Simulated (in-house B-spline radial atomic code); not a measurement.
Settings and results of a run for neutral oganesson. Level of theory: Dirac-Kohn-Sham PBE, spherical fractional occupations, Fermi nucleus of rms radius 6.13519 fm; calculated with an all-electron radial atomic-structure program (B-spline basis).

Command:
```bash
python run_scf.py task.json out
```
Settings (nuclear radius in fm, mass in u):
```
Z                118
configuration    [Rn] 5f14 6d10 7s2 7p6
hamiltonian      dirac
method           pbe,pbe
spin_polarised   False
nucleus          fermi
rms_radius       6.13519
atomic_mass      295.21618
speed_of_light   137.035999084
```

Output (hartree, bohr):
```
 radial grid: 76 intervals, B-splines of order 8, outer radius 50 bohr

 iter        energy (Eh)    residual
    1      -54830.413155    4.76e+00
    2      -54841.178811    5.26e-01
    3      -54842.277973    1.87e-01
    4      -54842.354714    7.42e-02
    5      -54842.362508    1.55e-02
    6      -54842.363316    2.58e-03
    7      -54842.363385    4.48e-04
    8      -54842.363388    7.27e-05
    9      -54842.363388    1.38e-05
   10      -54842.363388    9.86e-07

 total energy                    -54842.36339
 kinetic                           83817.7456
 electron-nucleus                -156970.7031
 Hartree                           19096.1354
 exchange-correlation               -785.5413

 first-order corrections (not in the total)
   Gaunt                           110.0633
   retardation                     -10.8744
   frequency dependence             -3.1648
   Uehling                         -47.0337
   Wichmann-Kroll                    3.0345
   recoil                            0.0440

 orbital      occ     eigenvalue          <r>       <r^2>       <1/r>       r_max    small
 1s1/2      2.000     -8141.9263   0.00882668 0.000115814     214.868    0.004507  2.36e-01
 2s1/2      2.000     -1700.4653    0.0361256  0.00162496     58.8972     0.03106  5.92e-02
 2p1/2      2.000     -1668.0284     0.027376  0.00100708     60.8182     0.01922  6.05e-02
 2p3/2      4.000     -1125.0709    0.0419496  0.00215407      30.636     0.03246  4.34e-02
 3s1/2      2.000      -461.7756    0.0967747   0.0109117     20.2259     0.09048  2.09e-02
 3p1/2      2.000      -443.6588    0.0886663  0.00936973     20.5751     0.08143  2.11e-02
 3p3/2      4.000      -311.1360     0.114655   0.0153575     12.5791      0.1069  1.60e-02
 3d3/2      4.000      -280.5377    0.0974014   0.0111624     12.4742     0.08035  1.60e-02
 3d5/2      6.000      -259.6026     0.104206    0.012648     11.4396     0.08634  1.50e-02
 4s1/2      2.000      -135.9150     0.207879   0.0490742     8.50687       0.201  8.25e-03
 4p1/2      2.000      -126.5131      0.20246   0.0469971      8.5199      0.1945  8.24e-03
 4p3/2      4.000       -88.0772     0.249172   0.0706513     5.82168      0.2405  6.28e-03
 4d3/2      4.000       -73.0010     0.239974   0.0663912     5.65392      0.2265  6.04e-03
 4d5/2      6.000       -67.2010     0.251828   0.0728805     5.28148      0.2378  5.67e-03
 5s1/2      2.000       -37.5380     0.407746    0.186306      3.9327       0.398  3.23e-03
 5p1/2      2.000       -33.1326     0.411223    0.190383     3.85916      0.3989  3.14e-03
 5p3/2      4.000       -21.6958     0.499832    0.280427     2.81776      0.4832  2.33e-03
 4f5/2      6.000       -47.5089     0.230615   0.0612318     5.07583      0.1928  5.30e-03
 4f7/2      8.000       -45.7732     0.236109   0.0640325     4.93801      0.1975  5.15e-03
 5d3/2      4.000       -15.1630     0.522062    0.308622     2.62235      0.4949  2.08e-03
 5d5/2      6.000       -13.6155     0.546743    0.338193      2.4683      0.5173  1.93e-03
 6s1/2      2.000        -8.0166     0.806077    0.723051     1.80098      0.7706  1.06e-03
 6p1/2      2.000        -6.2828     0.845122    0.797364     1.70313      0.7984  9.65e-04
 6p3/2      4.000        -3.5491      1.05558     1.24336      1.2618      0.9831  6.41e-04
 5f5/2      6.000        -5.7737     0.606112    0.423576     2.13911      0.5416  1.51e-03
 5f7/2      8.000        -5.4139     0.620179    0.443355     2.08273      0.5531  1.45e-03
 6d3/2      4.000        -1.4394      1.26219     1.80243     1.03772       1.118  4.46e-04
 6d5/2      6.000        -1.1841      1.34363     2.04644    0.967142        1.18  3.95e-04
 7s1/2      2.000        -0.9918      1.80804     3.65557    0.732193       1.628  2.26e-04
 7p1/2      2.000        -0.5377      2.08995      4.9379     0.62699       1.811  1.66e-04
 7p3/2      4.000        -0.2019      2.97567     10.1525     0.42461       2.456  7.66e-05
```

Time taken, with all properties: 3.8 s on 1 thread of Arm Neoverse V1 (shared host).

For the Dirac Hamiltonian the kinetic term is c α·p + (β - 1)c².
